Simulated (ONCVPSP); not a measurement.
**Building the ONCV potential for gallium (revPBE, scalar-relativistic).**

ONCVPSP 4.0.1 input, shortened (lines: element, Z, core and valence counts, functional; n l f; lmax; l rc ep ncon nbas qcut; lloc lpopt rc5 dvloc0; l nproj debl; icmod fcfact rcfact), revPBE, scalar-relativistic:

```
  Ga 31.00    6    2  -102130      upf
    1    0    2.00
    2    0    2.00
    2    1    6.00
    3    0    2.00
    3    1    6.00
    3    2   10.00
    4    0    2.00
    4    1    1.00
    2
    0    1.70    0.00    5    8    3.60
    1    2.05    0.00    4    7    3.80
    2    1.95    0.25    3    6    5.20
    4    5    1.10    1.00
    0    2    1.70
    1    1    3.10
    2    2    0.30
    3    3.25    1.70
```

All-electron outer shells of the reference configuration (revPBE, scalar-relativistic, ld1.x):

```json
{"shell": "3p", "level (eV)": "-98.86", "outermost node (bohr)": "0.24", "outermost maximum (bohr)": "0.56"}
{"shell": "3d", "level (eV)": "-19.11", "outermost node (bohr)": "–", "outermost maximum (bohr)": "0.53"}
{"shell": "4s", "level (eV)": "-8.88", "outermost node (bohr)": "0.81", "outermost maximum (bohr)": "1.90"}
{"shell": "4p", "level (eV)": "-2.53", "outermost node (bohr)": "0.87", "outermost maximum (bohr)": "2.53"}
```

Q: Estimate the cutoffs (Ha) at which the residual kinetic energy of the hardest occupied pseudo-wave falls to 1 and 0.1 mHa per electron.

A: 7.5 Ha and 28 Ha. The cutoffs count occupied waves only; projector 2 of the s channel, the hardest unoccupied one, needs 64 Ha at the loose tolerance.

Q: What does a ghost test show?

A: Ghosts flagged at negative energy: d at -15.4 eV; GHOST(+) flagged for s at 38.3 eV. A true bound ghost makes a file unfit for plane-wave use.

Q: Which valence shell sets the plane-wave cutoff?

A: 4s: 8 Ha for 1 mHa per electron, against 5 Ha for 4p.

Q: Tests: 4s2 4p0; 4s1 4p0; 4s2 4p0.5; 4s1 4p2. Which has the largest error in its energy relative to the reference configuration, and how large is it?

A: 4s1 4p0, with -514 meV (all-electron minus pseudo) on +26.61 eV.

Time and hardware: the ONCVPSP run behind this needed 4 s on one thread (processor not recorded).
